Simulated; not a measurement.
A set of 12 reactions (carbene extrusion), with CCSD(T)/CBS values in kJ/mol:

```csv
reaction,ΔE
`C[C@H]1CC[C@H](O)CC1` → `[CH2]` (triplet) + `OC1CCCCC1`,443.3
`CC(N)O[SiH3]` → `[CH2]` (triplet) + `NCO[SiH3]`,453.5
`CCCC(=O)CCC` → `CCCC(=O)CC` + `[CH2]` (triplet),438.5
`COCC=O` → `[CH2]` (triplet) + `O=CCO`,381.3
`C/C=C1\N[SiH2]1` → `C=C1N[SiH2]1` + `[CH2]` (triplet),443.8
`[CH3][Ga]([F])[Br]` → `[CH2]` (triplet) + `[F][GaH][Br]`,484.8
`NCC1O[SiH2]1` → `[CH2]` (triplet) + `NC1O[SiH2]1`,422.6
`FC[O][GeH3]` → `[CH]F` + `[OH][GeH3]`,357.6
`C[Se][InH][F]` → `[CH2]` (triplet) + `[F][InH][SeH]`,429.4
`C[Si](Cl)(Cl)[GeH3]` → `[CH2]` (triplet) + `Cl[SiH](Cl)[GeH3]`,492.3
`O[CH2][GeH2][OH]` → `[CH2]` (triplet) + `[OH][GeH2][OH]`,317.1
`C[S][Ti]([F])([F])[F]` → `[CH2]` (triplet) + `[F][Ti]([F])([F])[SH]`,428.7
```

Computed with an electronic-structure code on PBE0-D4/def2-TZVP structures; ΔE is electronic, products minus reactants. CBS: MP2 limit from def2 TZ/QZ plus the TZ coupled-cluster correction, frozen cores. This one scheme is used for every species. Functionals use def2-TZVPP. B3LYP here is the variant with VWN-RPA as its local correlation; programs differ in this. Triplets are unrestricted, without spin–orbit coupling. def2 core potentials past Kr. For Br, Ga, Ge, In, Se, Ti outer-core shells are correlated without core-valence functions, which leaves a few kJ/mol of doubt a bond. Scalar relativity is left out up to krypton. Each species was taken in one conformer, which may not be the lowest.

Problem. Give the mean, mean absolute and largest difference (level minus CCSD(T)/CBS, kJ/mol) for: PBE-D4, r2SCAN-D4, B3LYP-D4, ωB97X-V, PBE, PBE0, B3LYP, HF/def2-TZVPP, CCSD(T)/def2-TZVPP, HF/def2-QZVPP, MP2/def2-QZVPP, SCS-MP2/def2-QZVPP, HF/CBS(def2), CCSD/CBS(def2). (An estimate is asked.)

Solution. The program gave:
```tsv
level	mean	mean absolute	largest
PBE-D4	6.3	6.3	19.5
r2SCAN-D4	-19.7	24.1	-27.1
B3LYP-D4	-7.1	8.0	-11.8
ωB97X-V	9.4	9.4	15.2
PBE	-0.4	4.0	13.4
PBE0	-7.0	10.6	21.3
B3LYP	-17.8	17.8	-23.9
HF/def2-TZVPP	-140.7	140.7	-156.6
CCSD(T)/def2-TZVPP	-11.0	11.0	-15.1
HF/def2-QZVPP	-140.9	140.9	-157.5
MP2/def2-QZVPP	9.0	9.0	22.6
SCS-MP2/def2-QZVPP	9.0	9.0	12.7
HF/CBS(def2)	-140.9	140.9	-157.7
CCSD/CBS(def2)	-10.9	10.9	-13.8
```

The largest T1 diagnostic in the set is 0.025, for `[F][Ti]([F])([F])[SH]` (customary mark 0.02).

CCSD(T)/CBS is a level of theory with its own doubt, and the functionals carry their triple-zeta basis error, so these figures describe this set and don't rank the functionals.

Wall-clock times of runs on species here (3 to 22 atoms): PBE-D4/def2-TZVPP single point (26 runs), 0.4 to 14 s each on 2 to 4 threads, plus one NVIDIA H100 GPU for 4 of the runs; B3LYP-D4/def2-TZVPP single point (26 runs), 0.55 to 17 s each on 2 to 4 threads, plus one NVIDIA H100 GPU for 4 of the runs; MP2/def2-QZVPP single point (22 runs), 4.3 to 51 s each on 2 to 4 threads, plus one NVIDIA H100 GPU for 4 of the runs; PBE0-D4/def2-TZVP vibrational analysis (21 runs), 1.9 s to 4.3 min each on 2 to 4 threads. They ran on various AMD EPYC, Arm Neoverse and Intel Xeon processors (where recorded). Some hosts and some GPUs were shared with other jobs. The program was a development build.
